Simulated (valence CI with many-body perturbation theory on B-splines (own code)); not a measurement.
Level structure of Cf⁵⁸⁺

Calculated by relativistic CI+MBPT: four valence electrons over a frozen Dirac-Fock core [Kr], a basis of 7 s, 7 p, 8 d, 6 f, 4 g, 1 h functions for each j, with the one-electron correlation potential Σ1 (screened to all orders), the two-electron term Σ2, the three-electron term Σ3, Breit, model QED; selected single and double excitations, second order for the rest, scaled by the run's own slope (own B-spline code, finite nucleus).

The last digits are not significant, and no measured levels were compared; by estimate large intervals hold to a few tenths of a per cent, small ones and those within an open d or f shell to about a per cent. Excitations out of the core, of the other parity, are not computed and may begin above about 204 eV (a cautious bound); beyond it only levels of the ground parity were kept, without lifetimes.

Levels 1 to 34 of 34, with energies above the lowest level, (4d3/2^4) J=0. "Leading %" is the weight of the configuration and term that name the level; weights of strongly mixed levels are sums over their largest components and can fall short. In the jj column 3d3/2^4 stands for four electrons in 3d with j = 3/2.

```
No.  Configuration  Term  J  E (eV)  Leading %  Second component               Leading jj
  1            4d4    3P  0    0.00         61       22 % 4d4 5D          4d3/2^4 (100 %)
  2            4d4    5D  1   75.19         53       47 % 4d4 3P    4d3/2^3 4d5/2 (100 %)
  3            4d4    3F  4   82.57         27       27 % 4d4 1G    4d3/2^3 4d5/2 (100 %)
  4            4d4    5D  2   84.64         23       21 % 4d4 1D     4d3/2^3 4d5/2 (99 %)
  5            4d4    3F  3   86.30         32       20 % 4d4 3G     4d3/2^3 4d5/2 (99 %)
  6            4d4    5D  2  155.18         61       15 % 4d4 3P   4d3/2^2 4d5/2^2 (99 %)
  7            4d4    5D  0  155.55         68       24 % 4d4 1S   4d3/2^2 4d5/2^2 (99 %)
  8            4d4    3H  4  157.65         41       31 % 4d4 5D   4d3/2^2 4d5/2^2 (99 %)
  9            4d4    5D  3  158.47         47       26 % 4d4 3G   4d3/2^2 4d5/2^2 (99 %)
 10            4d4    3H  5  160.85         65       35 % 4d4 3G  4d3/2^2 4d5/2^2 (100 %)
 11            4d4    1I  6  162.95         57       43 % 4d4 3H  4d3/2^2 4d5/2^2 (100 %)
 12            4d4    3D  1  163.82         47       37 % 4d4 3P   4d3/2^2 4d5/2^2 (99 %)
 13            4d4    3F  3  165.14         45       24 % 4d4 3G   4d3/2^2 4d5/2^2 (99 %)
 14            4d4    3G  4  166.15         50       42 % 4d4 1G   4d3/2^2 4d5/2^2 (99 %)
 15            4d4    3F  2  166.97         35       29 % 4d4 3P   4d3/2^2 4d5/2^2 (99 %)
 16            4d4    3F  2  174.22         55       27 % 4d4 3P   4d3/2^2 4d5/2^2 (99 %)
 17            4d4    3F  4  177.10         64       31 % 4d4 1G   4d3/2^2 4d5/2^2 (99 %)
 18            4d4    1D  2  184.82         53       22 % 4d4 3P   4d3/2^2 4d5/2^2 (98 %)
 19            4d4    1S  0  195.04         59       40 % 4d4 3P   4d3/2^2 4d5/2^2 (97 %)
 20            4d4    5D  4  237.97         44       23 % 4d4 3H     4d3/2 4d5/2^3 (99 %)
 21            4d4    3F  3  238.46         38       38 % 4d4 5D     4d3/2 4d5/2^3 (99 %)
 22            4d4    3D  1  241.40         42       30 % 4d4 3P     4d3/2 4d5/2^3 (99 %)
 23            4d4    3G  5  242.75         65       35 % 4d4 3H    4d3/2 4d5/2^3 (100 %)
 24            4d4    3H  6  243.25         57       43 % 4d4 1I    4d3/2 4d5/2^3 (100 %)
 25            4d4    3F  2  247.09         45       35 % 4d4 3P     4d3/2 4d5/2^3 (99 %)
 26            4d4    3D  3  248.26         37       28 % 4d4 1F     4d3/2 4d5/2^3 (99 %)
 27            4d4    1S  0  252.16         63       31 % 4d4 3P     4d3/2 4d5/2^3 (97 %)
 28            4d4    3P  1  256.52         85       12 % 4d4 3D     4d3/2 4d5/2^3 (99 %)
 29            4d4    3F  3  256.82         62       34 % 4d4 1F    4d3/2 4d5/2^3 (100 %)
 30            4d4    1G  4  257.18         60       25 % 4d4 3F     4d3/2 4d5/2^3 (99 %)
 31            4d4    1D  2  258.76         51       26 % 4d4 3P     4d3/2 4d5/2^3 (98 %)
 32            4d4    3F  4  324.40         45       20 % 4d4 1G           4d5/2^4 (99 %)
 33            4d4    1D  2  329.54         28       27 % 4d4 3P           4d5/2^4 (99 %)
 34            4d4    3P  0  343.06         59       37 % 4d4 1S           4d5/2^4 (98 %)
```

The ionisation energy to 4d3 2D_3/2 of the next ion comes out as 3748.5 eV (NIST: 3747 ± 6 eV (theoretical)). All 34 levels together are meant to be complete up to 203.52 eV.

Time and hardware: the calculation behind this took 68 s of wall time on one thread of Intel Xeon at 2.3 GHz. The host was shared, so the time is rough.
